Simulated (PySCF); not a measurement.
Isomers of C6H14O2Si, from PBE0-D3(BJ)/def2-SVP geometry optimisation, gas phase (PySCF 2.14.0). One conformer each, no zero-point energy, no frequencies.

Question: Which is lowest in electronic energy at this level?
A. `[CH3:1][O:2][SiH:3]([O:4][CH3:5])[CH:6]1[CH2:7][CH2:8][CH2:9]1` with C1–O2–Si3–O4 -54°, O2–Si3–O4–C5 172°, O2–Si3–C6–C7 -46°, Si3–C6–C7–C8 138°, C6–C7–C8–C9 -18°, C7–C8–C9–C6 18°, Si3–C6–C9–C8 -140°: A = 1763, B = 985.6, C = 732.6 MHz, dipole 1.09 D
B. `[CH3:1][C:2]([CH3:3])([CH3:4])[CH2:5][C:6](=[O:7])[O:8][SiH3:9]` with C2–C5–C6–O7 78°, C5–C6–O8–Si9 176°: A = 2840, B = 721.3, C = 682.8 MHz, dipole 1.54 D
C. `[CH3:1][C@@H:2]1[CH2:3][CH2:4][CH2:5][C@@H:6]1[SiH:7]([OH:8])[OH:9]` with C5–C6–Si7–O8 -69°, C6–Si7–O8–H 164°, C6–Si7–O9–H 104°, C1–C2–C3–C4 -154°, C2–C3–C4–C5 2°, C3–C4–C5–C6 24°, C4–C5–C6–Si7 86°: A = 1877, B = 1137, C = 968.9 MHz, dipole 1.76 D
D. `[CH3:1][C:2]([CH3:3])([CH3:4])[SiH:5]1[O:6][CH2:7][CH2:8][O:9]1` with C2–Si5–O6–C7 -131°, Si5–O6–C7–C8 27°, O6–C7–C8–O9 -34°, C7–C8–O9–Si5 25°: A = 2471, B = 1008, C = 927.6 MHz, dipole 0.82 D

Answer: C. That is `C[C@@H]1CCC[C@@H]1[SiH](O)O`, 19.1 kcal/mol below the next.

```csv
SMILES,mapped SMILES,E (Eh),relative (kcal/mol),relative (kJ/mol),dipole (D)
C[C@@H]1CCC[C@@H]1[SiH](O)O,[CH3:1][C@@H:2]1[CH2:3][CH2:4][CH2:5][C@@H:6]1[SiH:7]([OH:8])[OH:9],-676.18584,0.0,0.0,1.76
CC(C)(C)[SiH]1OCCO1,[CH3:1][C:2]([CH3:3])([CH3:4])[SiH:5]1[O:6][CH2:7][CH2:8][O:9]1,-676.15541,19.1,79.9,0.82
CC(C)(C)CC(=O)O[SiH3],[CH3:1][C:2]([CH3:3])([CH3:4])[CH2:5][C:6](=[O:7])[O:8][SiH3:9],-676.13814,29.9,125.2,1.54
CO[SiH](OC)C1CCC1,[CH3:1][O:2][SiH:3]([O:4][CH3:5])[CH:6]1[CH2:7][CH2:8][CH2:9]1,-676.11721,43.1,180.2,1.09
```

As drawn, the lowest has an O–H bond, which the highest lacks; the highest has a four-membered ring, which the lowest lacks.

Run times: 4 timed runs behind this (PBE0-D3(BJ)/def2-SVP geometry optimisation; inputs of 23 atoms) took 3.1 to 7 min of wall time each, on one thread of Arm Neoverse V1 or Arm Neoverse V2 (where recorded). Some hosts were shared, so the times are rough.
